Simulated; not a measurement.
Reaction (formal exchange of groups at a Zn–O bond): `[NH2][Zn][O]CF` + CH₄ → `[CH3][Zn][NH2]` + `OCF`

Program: an electronic-structure code. Geometries: PBE0-D4/def2-TZVP. ΔE: electronic, gas phase. CCSD(T)/CBS adds triple-zeta CCSD(T) − MP2 to the extrapolated MP2 energy (def2 sets, frozen cores). This one scheme is used for every species. Functionals use def2-TZVPP. HSE06 is defined as in plane-wave codes. Scalar relativity is left out up to krypton. One conformer a species, not always the lowest.

| level | ΔE (kJ/mol) |
| --- | --- |
| HSE06-D4 | 63.9 |
| MP2/def2-SVP | 88.2 |

Q: What does CCSD(T)/CBS give? (Estimate.)

A: The calculation gave: +72.8 kJ/mol. The listed levels differ from it by -8.9, 15.4 kJ/mol.

Largest T1 diagnostic among the species: 0.015.

At CCSD(T), def2-SVP lies +16.9 kJ/mol from the extrapolated value and def2-TZVPP +0.1 kJ/mol. From BLYP to BHLYP (50 % exact exchange), in def2-TZVPP and without D4, ΔE moves by +7.7 kJ/mol. Leaving LDA and LC-ωPBE aside and taking each functional with its dispersion term where it has one, the values, not all of them listed here, spread over 16.2 kJ/mol, from PBE-D4 to B97M-V. LDA lies −4.0 kJ/mol from PBE without D4.

Wall-clock times of runs on species here: PBE0-D4/def2-TZVP vibrational analysis (4 runs), 1.7 to 53 s each. They ran on 2 to 4 threads of AMD EPYC 7R13 or Arm Neoverse V2 (where recorded), plus one NVIDIA H100 GPU for one of the runs. Some shared hosts and GPUs; development build.
